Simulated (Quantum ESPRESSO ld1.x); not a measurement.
Species: Ir3+. Configuration: [Kr] 4d10 4f14 5s1.75 5p6 5d6 5f0.25 (fractional occupations, a model configuration). Method: non-relativistic Kohn-Sham, LDA (Slater exchange, VWN5 correlation), spin-polarised, spherical densities, point nucleus; open shells are filled with parallel spins first; relativity is left out, which matters for an element this heavy; computed with ld1.x of Quantum ESPRESSO 7.5.

Unscreened Slater integrals over Kohn-Sham orbitals (cm^-1). They are taken over the spin-up orbitals. Empty in this configuration: 6s.

integral    value
F0(5f,5f)   51642
F2(5f,5f)   26396
F4(5f,5f)   17040
F6(5f,5f)   12408
F0(5f,5d)   66257
F2(5f,5d)   19611
F4(5f,5d)   10051
G1(5f,5d)   15911
G3(5f,5d)  9468.0
G5(5f,5d)  6600.7
F0(5f,5p)   67404
F2(5f,5p)   14417
G2(5f,5p)  5816.9
G4(5f,5p)  3880.2
F0(5f,4f)   68836
F2(5f,4f)  4558.4
F4(5f,4f)  1337.0
F6(5f,4f)  758.03
G0(5f,4f)  1007.6
G2(5f,4f)  1052.4
G4(5f,4f)  769.69
G6(5f,4f)  584.08
F0(5f,6s)   60669
G3(5f,6s)   20177
F0(5d,5d)  132120
F2(5d,5d)   69440
F4(5d,5d)   46280
F0(5d,5p)  147100
F2(5d,5p)   74973
G1(5d,5p)   92453
G3(5d,5p)   57400
F0(5d,4f)  170030
F2(5d,4f)   39879
F4(5d,4f)   18596
G1(5d,4f)   12924
G3(5d,4f)   12284
G5(5d,4f)  9854.4
F0(5d,6s)   91432
G2(5d,6s)   17092
F0(5p,5p)  169650
F2(5p,5p)   91726
F0(5p,4f)  210260
F2(5p,4f)   62464
G2(5p,4f)   22547
G4(5p,4f)   19334
F0(5p,6s)   95185
G1(5p,6s)  7353.6
F0(4f,4f)  385380
F2(4f,4f)  190730
F4(4f,4f)  121290
F6(4f,4f)   87742
F0(4f,6s)  102050
G3(4f,6s)  3079.6
F0(6s,6s)   77508

Derived for the open shells (J is the average intra-shell exchange parameter used in DFT+U). 5d: Racah B = F2/49 - 5 F4/441 = 892.4 cm^-1, C = 35 F4/441 = 3673 cm^-1, C/B = 4.12, F4/F2 = 0.666, J = (F2 + F4)/14 = 8266 cm^-1. 5f: F4/F2 = 0.646, F6/F2 = 0.470, J = (286 F2 + 195 F4 + 250 F6)/6435 = 2172 cm^-1.

The calculation behind this took 1.1 s of wall time on one thread (processor not recorded).
